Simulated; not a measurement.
Reactions of `F[C]1=[CH][GeH]1[SiH3]`.

Program: an electronic-structure code. Geometries: PBE0-D4/def2-TZVP. ΔE: electronic, gas phase. CCSD(T)/CBS is the MP2 limit (def2-TZVPP, def2-QZVPP) plus CCSD(T) − MP2 in def2-TZVPP, frozen cores. This one scheme is used for every species, atoms too. DFT in def2-TZVPP. No spin–orbit coupling; open shells (•) take unrestricted orbitals. Spin–orbit coupling would lower the free atoms: a little for C, F, Si; clearly for Ge. Elements past krypton have def2 core potentials. Bonds to Ge, In are less sure, by a few kJ/mol each and by 10 to 20 or more in all where they break to atoms, as the def2 sets lack core-valence functions. Scalar relativity is left out up to krypton. Each species was taken in one conformer, which may not be the lowest.

```
                                                                                         reaction  CCSD(T)/CBS(def2) (kJ/mol)
                                    `F[C]1=[CH][GeH]1[SiH3]` + H–F → `F[C]1=[CH][GeH]1[F]` + SiH₄                         -30
                                       `F[C]1=[CH][GeH]1[SiH3]` + H₂ → `F[C]1=[CH][GeH2]1` + SiH₄                           5
                             `F[C]1=[CH][GeH]1[SiH3]` + `OCS` → `[SiH3]OCS` + `F[C]1=[CH][GeH2]1`                         -63
`F[C]1=[CH][GeH]1[SiH3]` + `[OH][In]([OH])[Cl]` → `[OH][In]([Cl])[O][SiH3]` + `F[C]1=[CH][GeH2]1`                           ?
                                        `F[C]1=[CH][GeH]1[SiH3]` → `F[C]1=[CH][GeH2]1` + `[SiH2]`                         261
         `F[C]1=[CH][GeH]1[SiH3]` + `O=C[SiH](O)Cl` → `O=C[SiH](Cl)O[SiH3]` + `F[C]1=[CH][GeH2]1`                         -79
                           `F[C]1=[CH][GeH]1[SiH3]` + `NBF` → `NB(F)[SiH3]` + `F[C]1=[CH][GeH2]1`                           ?
                 `F[C]1=[CH][GeH]1[SiH3]` + `[SiH3]OCS` → `[SiH3]OCS[SiH3]` + `F[C]1=[CH][GeH2]1`                         -31
                                                  `F[C]1=[CH][GeH]1[SiH3]` → `FC#[C][GeH2][SiH3]`                           ?
                                          `F[C]1=[CH][GeH]1[SiH3]` → 2 C• + F• + Ge• + 5 H• + Si•                        3359
```

(1) Fill in the missing values. (Best estimate.)

Largest T1 diagnostic: 0.016, for `[OH][In]([OH])[Cl]`.

## Answers

(1) The calculation gave: `F[C]1=[CH][GeH]1[SiH3]` + `[OH][In]([OH])[Cl]` → `[OH][In]([Cl])[O][SiH3]` + `F[C]1=[CH][GeH2]1`: -75.1 kJ/mol; `F[C]1=[CH][GeH]1[SiH3]` + `NBF` → `NB(F)[SiH3]` + `F[C]1=[CH][GeH2]1`: +47.4 kJ/mol; `F[C]1=[CH][GeH]1[SiH3]` → `FC#[C][GeH2][SiH3]`: +7.0 kJ/mol.

Wall-clock times of runs on species here (2 to 13 atoms): PBE0-D4/def2-TZVPP single point (17 runs), 0.05 to 6.5 s each on 2 to 4 threads; CCSD(T)/def2-QZVPP single point (6 runs), 0.15 s to 2.8 min each on 2 threads, plus one NVIDIA H100 GPU for one of the runs; PBE0-D4/def2-TZVP relaxation (17 runs), 0.15 s to 3.7 min each on 2 to 4 threads; MP2/def2-QZVPP single point (11 runs), 7.5 to 34 s each on 2 to 4 threads; CCSD(T)/def2-TZVPP single point (17 runs), 0.1 s to 7.1 min each on 2 to 4 threads, plus one NVIDIA H100 GPU for one of the runs; PBE0-D4/def2-TZVP vibrational analysis (14 runs), 0.15 s to 9.3 min each on 2 to 4 threads. They ran on various AMD EPYC, Arm Neoverse and Intel Xeon processors (where recorded). Some hosts and some GPUs were shared, and the program was a development build.
